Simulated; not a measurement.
Candidate structures and what became of them. C3H10Si. Multiplicity 1 throughout.

Level of theory: PBE0/def2-TZVP, restricted.

|  | start | first stationary point | final structure | point group | ΔE (kcal/mol) |
|---|---|---|---|---|---|
| A | CC[SiH2]C | minimum | same bonds | Cs | 12.7 |
| B | C[SiH](C)C | minimum | same bonds | C3v | 0.0 |
| C | CCC[SiH3] | minimum | same bonds | Cs | 22.4 |
| D | CC(C)[SiH3] | minimum | same bonds | Cs | 23.8 |

ΔE is the electronic energy of the final structure above the lowest one found. Bonds are judged by distance (1.2 times the sum of covalent radii, 1.32 for bridging hydrogen, 1.5 where pieces are held stiffly; atoms across a flat four-ring of two O, N, S or halogen bridges, and doubly bridged s-block atoms, are not joined). These are local relaxations, not a global search. Each isomer stands in the conformation that its start led to.
